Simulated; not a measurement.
Results of a calculation; reference values are marked as such.
The osmium ion Os4+, configuration [Xe] 4f14 5d3 6d1 (not the ground configuration). Code: a radial shooting solver on a logarithmic mesh with Libxc functionals. Model: Dirac Kohn-Sham, BLYP, spin-unpolarised, spherical densities, point nucleus; open shells fill j = l - 1/2 first.

Unscreened Slater integrals over Kohn-Sham orbitals (cm^-1). Large and small components are both included. Empty in this configuration: 5d5/2.

integral,value
"F0(6d3/2,6d3/2)",55657
"F2(6d3/2,6d3/2)",30110
"F0(6d3/2,5d3/2)",69862
"F2(6d3/2,5d3/2)",19633
"G0(6d3/2,5d3/2)",4732.9
"G2(6d3/2,5d3/2)",6320.4
"F0(6d3/2,5p3/2)",72086
"F2(6d3/2,5p3/2)",16688
"G1(6d3/2,5p3/2)",8830.8
"G3(6d3/2,5p3/2)",6499.8
"F0(6d3/2,4f7/2)",76294
"F2(6d3/2,4f7/2)",8655.4
"G3(6d3/2,4f7/2)",2524.2
"G5(6d3/2,4f7/2)",2062.6
"F0(6d3/2,5d5/2)",69616
"F2(6d3/2,5d5/2)",19970
"G2(6d3/2,5d5/2)",6301.8
"G4(6d3/2,5d5/2)",5345.8
"F0(5d3/2,5d3/2)",133650
"F2(5d3/2,5d3/2)",70849
"F0(5d3/2,5p3/2)",147880
"F2(5d3/2,5p3/2)",75934
"G1(5d3/2,5p3/2)",93612
"G3(5d3/2,5p3/2)",58305
"F0(5d3/2,4f7/2)",169980
"F2(5d3/2,4f7/2)",42879
"G3(5d3/2,4f7/2)",14309
"G5(5d3/2,4f7/2)",11326
"F0(5d3/2,5d5/2)",132050
"F2(5d3/2,5d5/2)",69988
"G2(5d3/2,5d5/2)",69914
"G4(5d3/2,5d5/2)",46820
"F0(5p3/2,5p3/2)",169080
"F2(5p3/2,5p3/2)",91573
"F0(5p3/2,4f7/2)",207380
"F2(5p3/2,4f7/2)",65086
"G2(5p3/2,4f7/2)",26179
"G4(5p3/2,4f7/2)",21795
"F0(5p3/2,5d5/2)",145590
"F2(5p3/2,5d5/2)",74011
"G1(5p3/2,5d5/2)",90025
"G3(5p3/2,5d5/2)",56086
"F0(4f7/2,4f7/2)",360960
"F2(4f7/2,4f7/2)",176760
"F4(4f7/2,4f7/2)",111990
"F6(4f7/2,4f7/2)",80888
"F0(4f7/2,5d5/2)",166370
"F2(4f7/2,5d5/2)",40933
"F4(4f7/2,5d5/2)",19505
"G1(4f7/2,5d5/2)",14526
"G3(4f7/2,5d5/2)",13392
"G5(4f7/2,5d5/2)",10636
"F0(5d5/2,5d5/2)",130520
"F2(5d5/2,5d5/2)",69241
"F4(5d5/2,5d5/2)",46368

The calculation behind this took 0.24 s of wall time on one thread (processor not recorded).
